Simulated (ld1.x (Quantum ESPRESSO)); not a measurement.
# Pseudopotential generation for Tl: RRKJ, LDA (PZ), scalar-relativistic.

The input file (ld1.x (Quantum ESPRESSO) 7.5):

```
&input
   title='Tl', zed=81., rel=1, dft='PZ', iswitch=3,
   config='[Xe] 4f14 5d10 6s2 6p1',
   nld=3, rlderiv=2.35, eminld=-12.0, emaxld=5.0, deld=0.04
 /
 &inputp
   pseudotype=2, tm=.false., rho0=0.02, lloc=2,
   nlcc=.true., new_core_ps=.true.,
   file_pseudopw='Tl.UPF', file_wfcaegen='ae.wfc', file_wfcncgen='nc.wfc', file_beta='beta', file_chi='chi'
 /
3
5S  1  0   2.00   0.00  1.45  1.45  0.0
5P  2  1   6.00   0.00  1.50  1.50  0.0
5D  3  2  10.00   0.00  2.15  2.15  0.0
 &test
   configts(1)='5s2 5p6 5d10 6s2 6p1'
 /
```

Command:

```bash
ld1.x < Tl.in > Tl.out
```

The program printed (shortened: banner, matrices, multipoles, cross overlaps and the repeated all-electron block are left out):

```
[... start of the log left out ...]
      Wfc   5S  rcut= 1.463  Estimated cut-off energy=       26.38 Ry
      Using 4 Bessel functions for this wfc, rho(0) = 0.020
      This function has    0 nodes for 0 < r <    1.463

      Wfc   5P  rcut= 1.500  Estimated cut-off energy=       81.88 Ry
      This function has    0 nodes for 0 < r <    1.500

       Warning: n=2, l=0 expected 1 nodes, found 2
       Setting wfc to zero for this iteration
       (This warning will only be printed once per wavefunction)

     ------------------- End of pseudopotential generation -------------------

     Computing logarithmic derivative in   2.33806

       Warning: n=1, l=0 expected 0 nodes, found 1
       Setting wfc to zero for this iteration
       (This warning will only be printed once per wavefunction)

       Warning: n=2, l=1 expected 0 nodes, found 1
       Setting wfc to zero for this iteration
       (This warning will only be printed once per wavefunction)

       Warning: n=3, l=2 expected 0 nodes, found 1
       Setting wfc to zero for this iteration
       (This warning will only be printed once per wavefunction)

     [... 2 repeated lines left out ...]
       (This warning will only be printed once per wavefunction)

 %%%%%%%%%%%%%%%%%%%%%%%%%%%%%%%%%%%%%%%%%%%%%%%%%%%%%%%%%%%%%%%%%%%%%%%%%%%%%%
     Error in routine run_pseudo (1):
     Errors in PS-KS equation
 %%%%%%%%%%%%%%%%%%%%%%%%%%%%%%%%%%%%%%%%%%%%%%%%%%%%%%%%%%%%%%%%%%%%%%%%%%%%%%

     stopping ...
```

The run stopped because the pseudo-atom solver did not find the valence states with the expected number of nodes, which is the usual sign of a ghost state.

The run took about 1.8 s on one core of a shared server CPU.
